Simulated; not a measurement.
Values are calculated unless marked as measured or tabulated.
Cm II, configuration [Rn] 5f7 7s2 (the NIST ground configuration). Level of theory: scalar-relativistic Kohn-Sham, Slater X-alpha with alpha = 0.761, spin-polarised, spherical densities, point nucleus; open shells are filled with parallel spins first (spin-orbit coupling, left out, can overturn this in heavy ions) (a radial shooting solver on a logarithmic mesh with Libxc functionals).

Radial electron density D(r) = 4 pi r^2 rho(r):

```
   r/bohr * D(r) (the largest magnitude, 188, reaches the edge; | marks zero)
0.0005249 |   *
0.0007229 |    *
0.0009876 |       *
  0.00136 |           *
 0.001858 |                *
 0.002559 |                      *
 0.003496 |                             *
 0.004814 |                                   *
 0.006576 |                                       *
 0.009056 |                                        *
  0.01247 |                                     *
  0.01704 |                                   *
  0.02346 |                                         *
  0.03206 |                                                   *
  0.04415 |                                                      *
  0.06031 |                                             *
  0.08305 |                                              *
   0.1135 |                                                     *
   0.1563 |                                        *
   0.2152 |                                  *
    0.294 |                                      *
   0.4048 |                     *
   0.5531 |             *
   0.7616 |          *
    1.041 |     *
    1.433 |   *
    1.958 | *
    2.696 |*
    3.713 *
    5.072 *
    6.985 *
    9.542 *
```

D(r) has 4 maxima, at r = 0.00784, 0.0398, 0.112, 0.271 bohr, and minima at 0.0161, 0.0702, 0.195 bohr, inside which lie 1.83, 10.79, 30.20 electrons.

Cost: the calculation behind this took 0.45 s on one thread (processor not recorded).
